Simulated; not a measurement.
Reaction (ligand exchange at the Si–N bond): `O=C=N[Si](Cl)(Cl)Cl` + NH₃ → `N[Si](Cl)(Cl)Cl` + `N=C=O`

Calculated with an electronic-structure code (gas phase, PBE0-D4/def2-TZVP geometries, no zero-point term in ΔE). CBS: MP2 limit from def2 TZ/QZ plus the TZ coupled-cluster correction, frozen cores. This one scheme is used for every species. Functionals use def2-TZVPP. Each species was taken in one conformer, which may not be the lowest.

```json
{"level": "PBE", "ΔE (kJ/mol)": "19.3"}
{"level": "r2SCAN0", "ΔE (kJ/mol)": "22.9"}
```

(1) What does CCSD(T)/CBS give? (An estimate is asked.)

Largest T1 diagnostic among the species: 0.018.

Answers

(1) Computed: +25.1 kJ/mol. The listed levels differ from it by -5.8, -2.2 kJ/mol.

At CCSD(T), def2-SVP lies +3.0 kJ/mol from the extrapolated value and def2-TZVPP +0.8 kJ/mol. Leaving LDA and LC-ωPBE aside and taking each functional with its dispersion term where it has one, the values, not all of them listed here, spread over 6.9 kJ/mol, from PBE-D4 to BHLYP-D4. LDA lies −4.0 kJ/mol from PBE without D4.

CCSD(T)/CBS has its own doubt, a few kJ/mol and more with outer-core shells, so smaller differences from it don't rank the levels.

Wall times of runs on species here (4 to 7 atoms): CCSD(T)/def2-SVP single point (4 runs), 0.51 to 3.4 s each; PBE0-D4/def2-TZVP vibrational analysis (4 runs), 7.5 to 96 s each. They ran on 2 to 4 threads of various AMD EPYC, Arm Neoverse and Intel Xeon processors (where recorded). Some hosts were shared, and the program was a development build.
